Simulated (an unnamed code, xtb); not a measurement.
**C2H6ClSi+: which of two isomers lies lower**

Structure X: `C[Si+](C)Cl`, a singlet. Structure Y: `CC[SiH+]Cl`, a singlet. Both are isolated ions in the gas phase, relaxed with B3LYP-D3(BJ)/def2-SVP; the shapes shown needn't be the lowest conformers.

X (Å):

```xyz
10

C     0.0229    1.8164    0.7198
C    -2.5673    0.2425    1.8695
Cl    0.2119   -1.4004    1.3059
Si   -0.8308    0.3055    1.2980
H     0.4431    2.3308    1.6064
H    -0.6922    2.5061    0.2417
H     0.8534    1.5799    0.0374
H    -2.7552   -0.6281    2.5154
H    -3.2176    0.1591    0.9765
H    -2.8352    1.1787    2.3875
```

Y (Å):

```json
{"atom": "C", "x (Å)": "-1.1363", "y (Å)": "1.8794", "z (Å)": "0.4806"}
{"atom": "C", "x (Å)": "-1.4364", "y (Å)": "0.4223", "z (Å)": "0.8840"}
{"atom": "Cl", "x (Å)": "-0.5296", "y (Å)": "-1.9408", "z (Å)": "3.0633"}
{"atom": "Si", "x (Å)": "-0.8637", "y (Å)": "-0.0430", "z (Å)": "2.5637"}
{"atom": "H", "x (Å)": "-1.5509", "y (Å)": "2.6035", "z (Å)": "1.1980"}
{"atom": "H", "x (Å)": "-1.6006", "y (Å)": "2.0788", "z (Å)": "-0.4958"}
{"atom": "H", "x (Å)": "-0.0566", "y (Å)": "2.0614", "z (Å)": "0.3810"}
{"atom": "H", "x (Å)": "-2.5316", "y (Å)": "0.2282", "z (Å)": "0.9156"}
{"atom": "H", "x (Å)": "-1.0370", "y (Å)": "-0.3237", "z (Å)": "0.1733"}
{"atom": "H", "x (Å)": "-0.6430", "y (Å)": "0.9192", "z (Å)": "3.6633"}
```

Task: Estimate which is lower in electronic energy at CCSD(T)/def2-SVP + ΔMP2/def2-TZVPP, and by roughly how much.

Result: The CCSD(T)/def2-SVP + ΔMP2/def2-TZVPP calculation puts structure X lower, by 22.0 kcal/mol.

Level by level:

| level | geometry | E(Y) − E(X) (kcal/mol) | departure from the last row (kcal/mol) | job, with rough time for the two |
| --- | --- | --- | --- | --- |
| B3LYP-D3(BJ)/def2-SVP | B3LYP-D3(BJ)/def2-SVP | +21.4 | −0.6 | optimisation, 2.7 min |
| HF/def2-SVP | B3LYP-D3(BJ)/def2-SVP | +20.2 | −1.8 | part of the CCSD(T) run |
| MP2/def2-SVP | B3LYP-D3(BJ)/def2-SVP | +20.3 | −1.6 | part of the CCSD(T) run |
| CCSD(T)/def2-SVP | B3LYP-D3(BJ)/def2-SVP | +19.2 | −2.8 | single point |
| CCSD(T)/def2-SVP + ΔMP2/def2-TZVPP | B3LYP-D3(BJ)/def2-SVP | +22.0 |  | single point, 18 s |

As drawn, Y has 1 C–C, 1 Si–H in place of 1 C–Si, 1 C–H.

The levels shown agree on the order. The largest departure from CCSD(T)/def2-SVP + ΔMP2/def2-TZVPP is that of CCSD(T)/def2-SVP, 2.8 kcal/mol. Levels run at GFN2-xTB geometries aren't shown. The last row adds to CCSD(T) the change of the MP2 difference between the two basis sets, here +2.8 kcal/mol.

With harmonic frequencies from B3LYP-D3(BJ)/def2-SVP (ideal gas, rigid rotor, one conformer each, 298.15 K, 1 atm): on the last row, ΔE + ΔZPE = +22.2 kcal/mol. A mode under 50 cm⁻¹ makes harmonic enthalpies and free energies unreliable, so none is given.

The correlated steps freeze 12 core orbitals. Programs: unnamed code; the last row on 2 threads of Arm Neoverse V1 on a shared host.

Timing: 14 timed runs behind this (inputs of 10 atoms), on 2 threads of Arm Neoverse V1. The machines were shared, and the unnamed code was a development build.
